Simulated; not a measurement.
Ni, quintet (another spin typed on purpose, not shown lowest).

The program was given this input:
Input:
```yaml
crystal:
  periodic: [false, false, false]
  atoms:
    - {symbol: Ni, position_ang: [0.00000000, 0.00000000, 0.00000000]}
basis:
  gaussian:
    orbitals: 6-31G
hamiltonian:
  xc: b3lyp
magnetization: {spin_polarized: true, initial_magnetization: 4}
```

Estimate the total energy that B3LYP/6-31G returns for this input.

-1507.9288 Eh
